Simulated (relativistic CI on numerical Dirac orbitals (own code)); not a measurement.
# Sensitivity of the levels of At67+ to α and to the nuclear radius

Method of calculation: Dirac-Coulomb-Breit CI, separate exchange-only KLI orbitals for each configuration, derivatives by finite differences, unscaled Slater integrals, QED left out (own radial code, finite nucleus).

Configurations in the expansion (outside the closed core [Ne]): 3s²3p⁶, 3s²3p⁵3d, 3s3p⁶3d, 3p⁶3d², 3p⁵3d³. Double excitations out of closed p, d and f shells are left out; levels of such configurations are missing from the list, as are those of other unlisted configurations, and high levels can miss mixing partners.

With x = (α/α₀)² − 1 an excitation energy changes as ω = ω₀ + qx; K = 2q/ω₀ is the relative enhancement. Terms are leading LS components, so labels can repeat. The field-shift factor is F = δν/δ⟨r²⟩ for the transition from the lowest level.

Lowest level 3s²3p⁶ ¹S0.

```csv
Level,ω₀ (cm⁻¹),q (cm⁻¹),F (GHz/fm²)
3s²3p⁵3d ³P°0,2306018,189100,51.7
3s²3p⁵3d ³P°1,2423565,205600,53.5
3s²3p⁵3d ³F°3,2450226,176700,52.5
3s²3p⁵3d ³D°2,2493666,186900,53.1
3s²3p⁵3d ³F°4,3581681,1.41e+06,108
3s²3p⁵3d ¹D°2,3637257,1.421e+06,108
3s²3p⁵3d ³D°3,3744696,1.421e+06,110
3s²3p⁵3d ¹P°1,4031862,1.449e+06,99.5
3s²3p⁵3d ³F°2,7885347,7.379e+06,-2010
3s²3p⁵3d ³D°1,8247535,7.421e+06,-2010
3s²3p⁵3d ³P°2,9103144,8.631e+06,-1950
3s²3p⁵3d ³F°3,9151540,8.632e+06,-1950
3s3p⁶3d ³D1,10171542,8.027e+06,-23100
```

At this charge energies of transitions that change n are usually good to better than 1 %, and those within a shell (Δn = 0) to a few per cent.

Q: Which transition from the lowest level has the largest |K|?

A: 3s²3p⁵3d ³P°2 at 9103144 cm⁻¹, K = 1.9.
